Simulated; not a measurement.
`BC[SiH]1CC1` and `Cl[SiH2][SiH]1CC1` differ in one atom or group.

PBE0-D4/def2-TZVP geometries, multiplicity 1. Each molecule was computed in one conformer, which needn't be the lowest.

```json
{"property": "LUMO energy (PBE/def2-TZVPP) / eV", "`BC[SiH]1CC1`": "-1.83"}
{"property": "HOMO–LUMO gap (B3LYP/def2-TZVPP) / eV", "`BC[SiH]1CC1`": "5.61"}
{"property": "LUMO energy (B3LYP/def2-TZVPP) / eV", "`BC[SiH]1CC1`": "-1.12"}
{"property": "HOMO–LUMO gap (ωB97M-V/def2-TZVPP) / eV", "`BC[SiH]1CC1`": "9.96"}
{"property": "HOMO energy (ωB97M-V/def2-TZVPP) / eV", "`BC[SiH]1CC1`": "-9.03"}
{"property": "LUMO energy (ωB97M-V/def2-TZVPP) / eV", "`BC[SiH]1CC1`": "0.93"}
```

Q: Give the same properties after the change, and the shifts. (Estimate.)

A: Computed: 
| property | `Cl[SiH2][SiH]1CC1` | shift |
| --- | --- | --- |
| LUMO energy (PBE/def2-TZVPP) / eV | -1.51 | 0.32 |
| HOMO–LUMO gap (B3LYP/def2-TZVPP) / eV | 5.94 | 0.33 |
| LUMO energy (B3LYP/def2-TZVPP) / eV | -0.83 | 0.29 |
| HOMO–LUMO gap (ωB97M-V/def2-TZVPP) / eV | 10.21 | 0.25 |
| HOMO energy (ωB97M-V/def2-TZVPP) / eV | -9.11 | -0.08 |
| LUMO energy (ωB97M-V/def2-TZVPP) / eV | 1.10 | 0.17 |

With PBE0 the HOMO falls by 0.05 eV and the LUMO rises by 0.26 eV, so the gap widens by about 0.31 eV. PBE moves the HOMO by 0.00 eV and ωB97M-V by -0.08 eV.

B3LYP here is the variant with VWN-RPA as its local correlation; programs differ in this.

Positive LUMOs are unbound, so they and the gaps depend on the basis.

Wall times of runs on species here (12 to 14 atoms): PBE0-D4/def2-TZVPP single point (2 runs), 2.2 to 4.6 s each; wB97M-V/def2-TZVPP single point (2 runs), 7.5 to 14 s each; B97M-V/def2-TZVPP single point, 11 s; PBE0-D4/def2-TZVP relaxation (2 runs), 19 to 67 s each; PBE0-D4/def2-TZVP vibrational analysis, 4.2 min. They ran on 4 threads of Intel Xeon 6975P-C or virtual AMD Turin. The hosts were shared with other jobs. The program was a development build.
